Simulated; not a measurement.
Starting geometry of a relaxation: [TiH3]+, start shape: trigonal planar.

```xyz
4

Ti     0.0000     0.0000     0.0000
H      1.8989     0.0000     0.0000
H     -0.9495     1.6445     0.0000
H     -0.9495    -1.6445     0.0000
```
Charge +1, spin multiplicity 1.

### Question
Where does a relaxation with frozen-core CCSD(T)/def2-TZVP, restricted as run take it?

### Answer
After 4 energy evaluations the energy has fallen by 17.5 kcal/mol and the intended bonds are there, in a shape that is trigonal planar. The end point (D3h): first-order saddle, 589i cm⁻¹. The lowest imaginary mode moves mainly H2, H3, H4. The symmetry of the start probably held the run here.
Followed downhill from there, the structure relaxes by a further 9.93 kcal/mol and now the bonds are those of the previous point, in a shape that is pyramidal, angles summing to 244° (now against before: sorted bond angles differing by up to 39°). The end point (C3v): minimum.

Final distances Ti1–H2 1.655 Å, Ti1–H3 1.655 Å, Ti1–H4 1.655 Å; angles at Ti1 81, 81, 81°.

The log notes that the restricted HF determinant, a minimum among restricted ones, is lowered by spin polarisation, as is common in HF with low-lying triplets, stretched bonds or diradicals. Frozen core orbitals: 5, fewer than the noble-gas cores hold. The multiplicity was held at 1; other spin states were not compared, and one may lie lower. Bonds are judged by distance (1.2 times the sum of covalent radii, 1.32 for bridging hydrogen, 1.5 where pieces are held stiffly; atoms across a flat four-ring of two O, N, S or halogen bridges, and doubly bridged s-block atoms, are not joined).
